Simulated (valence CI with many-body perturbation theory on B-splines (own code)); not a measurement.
**Mt26+: calculated level list**

Level of theory: relativistic CI+MBPT: five valence electrons over a frozen Dirac-Fock core [Xe] 4f14 5d10, radial functions for each j: 7 s, 7 p, 7 d, 7 f, 4 g, 2 h, with the one-electron correlation potential Σ1, the two-electron term Σ2, the three-electron term Σ3, Breit, model QED; selected CI, second order for the rest, scaled by the run's own slope (own B-spline code, finite nucleus).

No measured spectrum was set against this ion. As an estimate, large intervals hold to a few tenths of a per cent, small ones and those within an open d or f shell to about a per cent. Among the levels kept, up to 970 cm⁻¹ of a level comes from second order outside the variational space, and about a tenth of that is noise between levels of different J, which matters for small intervals. The start configuration was taken from a lighter ion of the sequence.

Levels 91 to 135 of 205, with energies above the lowest level, (5f5/2^3 6s^2) J=9/2. "Leading %" is the weight of the configuration and term that name the level; weights of strongly mixed levels are sums over their largest components and can fall short. In the jj column 3d3/2^4 stands for four electrons in 3d with j = 3/2.

| No. | Configuration | Term | J | E (cm⁻¹) | Leading % | g | Second component | Leading jj |
| --- | --- | --- | --- | --- | --- | --- | --- | --- |
| 91 | 5f4 6s | 4F | 3/2 | 141760 | 30 | 0.762 | 21 % 5f4 6s 6G | 5f5/2^2 5f7/2^2 6s (68 %) |
| 92 | 5f4 6s | 4G | 7/2 | 141930 | 33 | 0.971 | 22 % 5f4 6s 4H | 5f5/2^2 5f7/2^2 6s (86 %) |
| 93 | 5f4 6s | 4F | 5/2 | 142050 | 31 | 0.991 | 18 % 5f4 6s 4G | 5f5/2^2 5f7/2^2 6s (70 %) |
| 94 | 5f4 6s | 4I | 9/2 | 142160 | 22 | 1.017 | 16 % 5f4 6s 2G | 5f5/2^3 5f7/2 6s (67 %) |
| 95 | 5f4 6s | 4F | 3/2 | 144080 | 42 | 0.780 | 22 % 5f4 6s 4D | 5f5/2^2 5f7/2^2 6s (62 %) |
| 96 | 5f4 6s | 4L | 17/2 | 144360 | 52 | 1.062 | 31 % 5f4 6s 2L | 5f5/2^2 5f7/2^2 6s (95 %) |
| 97 | 5f3 6s2 | 2I° | 13/2 | 144650 | 84 | 1.056 | 12 % 5f3 6s2 2K° | 5f5/2 5f7/2^2 6s^2 (96 %) |
| 98 | 5f5 | 6F° | 9/2 | 144880 | 18 | 1.149 | 17 % 5f5 4G° | 5f5/2^4 5f7/2 (69 %) |
| 99 | 5f4 6s | 4F | 5/2 | 145050 | 30 | 0.954 | 26 % 5f4 6s 4G | 5f5/2^2 5f7/2^2 6s (49 %) |
| 100 | 5f4 6s | 4H | 11/2 | 145190 | 44 | 1.094 | 23 % 5f4 6s 4I | 5f5/2^2 5f7/2^2 6s (83 %) |
| 101 | 5f4 6s | 4F | 9/2 | 145460 | 27 | 1.135 | 13 % 5f4 6s 2G | 5f5/2^2 5f7/2^2 6s (86 %) |
| 102 | 5f4 6s | 4I | 13/2 | 146940 | 49 | 1.103 | 25 % 5f4 6s 4H | 5f5/2^2 5f7/2^2 6s (94 %) |
| 103 | 5f3 6s2 | 2D° | 3/2 | 147150 | 45 | 1.003 | 36 % 5f3 6s2 4D° | 5f5/2 5f7/2^2 6s^2 (92 %) |
| 104 | 5f3 6s2 | 2L° | 17/2 | 148040 | 97 | 1.056 |  | 5f5/2 5f7/2^2 6s^2 (97 %) |
| 105 | 5f4 6s | 4F | 3/2 | 148370 | 34 | 1.031 | 30 % 5f4 6s 4P | 5f5/2^2 5f7/2^2 6s (97 %) |
| 106 | 5f4 6s | 2L | 15/2 | 149270 | 45 | 0.997 | 27 % 5f4 6s 4L | 5f5/2^2 5f7/2^2 6s (88 %) |
| 107 | 5f5 | 6F° | 5/2 | 150740 | 20 | 1.262 | 16 % 5f5 4P° | 5f5/2^4 5f7/2 (50 %) |
| 108 | 5f4 6s | 4F | 7/2 | 150800 | 42 | 1.197 | 25 % 5f4 6s 4D | 5f5/2^2 5f7/2^2 6s (77 %) |
| 109 | 5f3 6s2 | 2F° | 5/2 | 152120 | 36 | 1.069 | 20 % 5f3 6s2 4D° | 5f5/2 5f7/2^2 6s^2 (71 %) |
| 110 | 5f4 6s | 4M | 17/2 | 152610 | 35 | 1.008 | 28 % 5f4 6s 2M | 5f5/2^2 5f7/2^2 6s (89 %) |
| 111 | 5f4 6s | 2P | 1/2 | 153790 | 45 | 0.922 | 23 % 5f4 6s 4P | 5f5/2^2 5f7/2^2 6s (88 %) |
| 112 | 5f4 6s | 4S | 3/2 | 154030 | 29 | 1.160 | 27 % 5f4 6s 4F | 5f5/2^2 5f7/2^2 6s (75 %) |
| 113 | 5f4 6s | 4F | 5/2 | 154060 | 32 | 0.947 | 26 % 5f4 6s 4G | 5f5/2^2 5f7/2^2 6s (94 %) |
| 114 | 5f5 | 4G° | 11/2 | 154770 | 28 | 1.172 | 19 % 5f5 2H° | 5f5/2^4 5f7/2 (67 %) |
| 115 | 5f4 6s | 4H | 9/2 | 154990 | 23 | 1.006 | 16 % 5f4 6s 4I | 5f5/2^2 5f7/2^2 6s (92 %) |
| 116 | 5f4 6s | 2F | 7/2 | 155090 | 25 | 1.137 | 15 % 5f4 6s 2G | 5f5/2^2 5f7/2^2 6s (84 %) |
| 117 | 5f4 6s | 4I | 15/2 | 155310 | 41 | 1.092 | 20 % 5f4 6s 2L | 5f5/2^2 5f7/2^2 6s (95 %) |
| 118 | 5f4 6s | 4H | 13/2 | 155640 | 23 | 1.127 | 17 % 5f4 6s 4K | 5f5/2^2 5f7/2^2 6s (71 %) |
| 119 | 5f4 6s | 2I | 11/2 | 156040 | 31 | 1.011 | 15 % 5f4 6s 2H | 5f5/2^2 5f7/2^2 6s (80 %) |
| 120 | 5f4 6s | 2G | 9/2 | 157430 | 26 | 1.105 | 21 % 5f4 6s 4G | 5f5/2^2 5f7/2^2 6s (60 %) |
| 121 | 5f4 6s | 4G | 5/2 | 159350 | 28 | 0.980 | 24 % 5f4 6s 4F | 5f5/2^2 5f7/2^2 6s (89 %) |
| 122 | 5f4 6s | 4H | 9/2 | 159380 | 21 | 1.152 | 20 % 5f4 6s 4F | 5f5/2^2 5f7/2^2 6s (87 %) |
| 123 | 5f4 6s | 4H | 13/2 | 159420 | 24 | 1.097 | 16 % 5f4 6s 4K | 5f5/2^2 5f7/2^2 6s (91 %) |
| 124 | 5f4 6s | 4M | 21/2 | 159590 | 61 | 1.103 | 39 % 5f4 6s 2N | 5f5/2^2 5f7/2^2 6s (89 %) |
| 125 | 5f5 | 4P° | 3/2 | 160130 | 29 | 1.640 | 25 % 5f5 6P° | 5f5/2^4 5f7/2 (81 %) |
| 126 | 5f4 6s | 4G | 7/2 | 160830 | 24 | 0.997 | 24 % 5f4 6s 4H | 5f5/2^2 5f7/2^2 6s (84 %) |
| 127 | 5f4 6s | 2I | 11/2 | 162370 | 34 | 1.017 | 22 % 5f4 6s 4I | 5f5/2^2 5f7/2^2 6s (90 %) |
| 128 | 5f5 | 4I° | 9/2 | 162810 | 26 | 1.000 | 21 % 5f5 6H° | 5f5/2^3 5f7/2^2 (77 %) |
| 129 | 5f3 6s2 | 2G° | 7/2 | 163780 | 37 | 1.080 | 36 % 5f3 6s2 2F° | 5f5/2 5f7/2^2 6s^2 (61 %) |
| 130 | 5f5 | 6F° | 5/2 | 163800 | 26 | 0.912 | 22 % 5f5 6H° | 5f5/2^3 5f7/2^2 (79 %) |
| 131 | 5f4 6s | 2K | 13/2 | 164740 | 38 | 1.054 | 23 % 5f4 6s 2I | 5f5/2^2 5f7/2^2 6s (84 %) |
| 132 | 5f4 6s | 4H | 11/2 | 165240 | 24 | 1.158 | 15 % 5f4 6s 2H | 5f5/2^2 5f7/2^2 6s (56 %) |
| 133 | 5f4 6s | 4G | 7/2 | 165590 | 27 | 1.132 | 23 % 5f4 6s 2F | 5f5/2^2 5f7/2^2 6s (77 %) |
| 134 | 5f3 6s2 | 2G° | 9/2 | 166990 | 73 | 1.098 | 10 % 5f3 6s2 2H° | 5f5/2 5f7/2^2 6s^2 (70 %) |
| 135 | 5f5 | 4F° | 3/2 | 167530 | 51 | 0.725 | 31 % 5f5 6F° | 5f5/2^3 5f7/2^2 (89 %) |

Where two levels of one J and parity lie close, their mixing, g and order are uncertain.

Time and hardware: the run behind this took 25 min of wall time on one thread of Intel Xeon at 2.3 GHz. The host was shared with other jobs.
